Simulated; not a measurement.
Cf IX, configuration [Xe] 4f14 5d9 5f7 6s2 6p4 (not the ground configuration). Method: non-relativistic Kohn-Sham, PBE, spin-polarised, spherical densities, point nucleus; open shells are filled with parallel spins first (spin-orbit coupling, left out, can overturn this in heavy ions); relativity is left out, which matters for an element this heavy; computed with a radial shooting solver on a logarithmic mesh with Libxc functionals.

X-ray form factor f0, the Fourier transform of the density (f0(0) = 90):

sin(theta)/lambda (1/angstrom)  f0 (electrons)
0.05                                    89.354
0.1                                     87.492
0.15                                    84.626
0.2                                     81.050
0.25                                    77.078
0.3                                     72.988
0.4                                     65.203
0.5                                     58.474
0.6                                     52.813
0.8                                     43.903
1                                       37.307
1.25                                    31.093
1.5                                     26.034
2                                       18.412

Timing: the run behind this took 0.52 s of wall time on one thread (processor not recorded).
